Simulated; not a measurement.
Species: C4H13InN2S, SMILES `C[N](C)[In]([SH])[N](C)C` (charge 0, multiplicity 1).

### Question
Give a relaxed geometry from the program with PBE0-D3(BJ)/def2-SVP.

### Answer
One answer among several that fit: the end point of this relaxation, one of several conformers (outside a Z-matrix the atoms follow the SMILES, hydrogens last).
Cartesian coordinates (Å) in one orientation:
```xyz
21

C      3.102    -0.055    -0.490
N      1.828     0.251     0.100
C      1.896     1.208     1.168
In     0.143    -0.711    -0.471
S      0.406    -2.612    -1.925
N     -1.725    -0.170     0.098
C     -2.054     1.096     0.690
C     -2.859    -1.026    -0.108
H      3.818    -0.477     0.247
H      3.585     0.847    -0.922
H      3.000    -0.789    -1.305
H      0.906     1.388     1.614
H      2.564     0.871     1.989
H      2.287     2.189     0.826
H     -0.887    -2.574    -2.318
H     -2.787     1.664     0.079
H     -2.503     0.986     1.700
H     -1.164     1.736     0.797
H     -3.381    -1.265     0.843
H     -3.617    -0.569    -0.780
H     -2.558    -1.986    -0.557
```
